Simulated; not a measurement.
Initial-state core-level shifts of the fermium ion Fm3+ when its valence configuration changes from [Rn] 5f11. Method: scalar-relativistic Kohn-Sham, SCAN, spin-polarised, spherical densities, finite nucleus; open shells are filled with parallel spins first (spin-orbit coupling, left out, can overturn this in heavy ions); meta-GGA in the generalised Kohn-Sham scheme; Fermi nuclear charge, rms radius 5.89 fm (estimated from 0.836 A^(1/3) + 0.57 fm); computed with a radial shooting solver on a logarithmic mesh with Libxc functionals. Shifts are changes of the shell-averaged eigenvalues in eV (positive: less bound); the change of the density at the nucleus, which sets a Mossbauer isomer shift, is in e/bohr^3, on a base of 1.367e+07.

valence,2p,3p,5p,5d,density at nucleus
5f10 7p1,-9.901,-10.261,-9.834,-9.561,+203
5f9 7p2,-20.213,-20.987,-19.969,-19.348,+434
5f10 6d1,-6.052,-6.465,-6.088,-5.787,+183
5f9.5 6d0.5 7p1,-13.074,-13.663,-13.000,-12.550,+298
5f10.5 7p0.5,-4.911,-5.084,-4.889,-4.761,+99
5f10.5 6d0.5,-2.996,-3.196,-3.020,-2.876,+91
5f9.5 6d0.5 7s0.5 7p0.5,-12.261,-12.850,-12.178,-11.734,+610

Time and hardware: 8 timed runs behind this needed 0.31 to 0.42 s of wall time each (median 0.37 s), on one thread (processor not recorded).
